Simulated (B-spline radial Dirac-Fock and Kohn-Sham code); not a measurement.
# Scattering functions of Mn⁴⁺

System: the Mn⁴⁺ ion, configuration [Ar] 3d1 4s2 (not the ground configuration).

The computed values come from a radial B-spline solver: Dirac-Fock densities. f₀ is the Fourier transform of the spherical electron density, S the Waller-Hartree incoherent function, and s = sin θ/λ.

```csv
s (Å⁻¹),f₀,S
0,21.000,0.000
0.05,20.686,0.470
0.1,19.826,1.603
0.15,18.619,2.883
0.2,17.281,4.031
0.25,15.966,5.051
0.3,14.744,6.019
0.35,13.628,6.950
0.4,12.607,7.825
0.45,11.671,8.633
0.5,10.816,9.378
0.6,9.361,10.700
0.7,8.249,11.811
0.8,7.436,12.720
0.9,6.839,13.459
1,6.376,14.080
1.1,5.982,14.623
1.2,5.615,15.116
1.4,4.901,15.993
1.6,4.204,16.744
1.8,3.562,17.372
2,3.009,17.885
2.5,2.056,18.772
3,1.567,19.306
3.5,1.319,19.672
4,1.170,19.951
5,0.956,20.358
6,0.771,20.619
```

f₀ starts at the number of electrons, 21, and has fallen to half at s ≈ 0.52 Å⁻¹. The sum of ⟨r²⟩ over the electrons is 17.44 bohr².
